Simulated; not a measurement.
Reactions of C₂H₉AlOSi, SMILES `[CH3][AlH][O][SiH2]C`.

Gas-phase electronic energies from the program, PBE0-D4/def2-TZVP geometries. CCSD(T)/CBS adds triple-zeta CCSD(T) − MP2 to the extrapolated MP2 energy (def2 sets, frozen cores). Elements past krypton have def2 core potentials. For Ga, Sn outer-core shells are correlated without core-valence functions, which leaves a few kJ/mol of doubt a bond. Scalar relativity is left out up to krypton. One conformer a species, not always the lowest.

Question: Order these by ΔE at CCSD(T)/CBS, lowest first. (Best estimate.)
A. `[CH3][AlH][O][SiH2]C` + `[NH2][SnH2][OH]` → `C[NH][SnH2][OH]` + `[CH3][AlH][O][SiH3]`
B. `[CH3][AlH][O][SiH2]C` + `C#C[SiH](C)Cl` → `C[SiH2][SiH](C)Cl` + `C#C[O][AlH][CH3]`
C. `[CH3][AlH][O][SiH2]C` + acetic acid → `C[SiH2]OC(C)=O` + `[CH3][AlH][OH]`
D. `[CH3][AlH][O][SiH2]C` + `[SH][GaH2]` → `C[SiH2][S][GaH2]` + `[CH3][AlH][OH]`
E. `[CH3][AlH][O][SiH2]C` + `BC1CC1` → `C[SiH2]C1CC1` + `B[O][AlH][CH3]`

Answer: E (-0.01 eV), C (+0.27 eV), D (+0.49 eV), A (+0.88 eV), B (+2.49 eV).

Largest T1 diagnostic: 0.015, for `CC(=O)O`.

Wall times of runs on species here: PBE0-D4/def2-TZVP vibrational analysis (10 runs), 30 s to 3.7 min each. They ran on 2 to 4 threads of AMD EPYC 7R13 or Arm Neoverse V1 (where recorded), plus one NVIDIA H100 GPU for one of the runs. Some shared hosts and GPUs; development build.
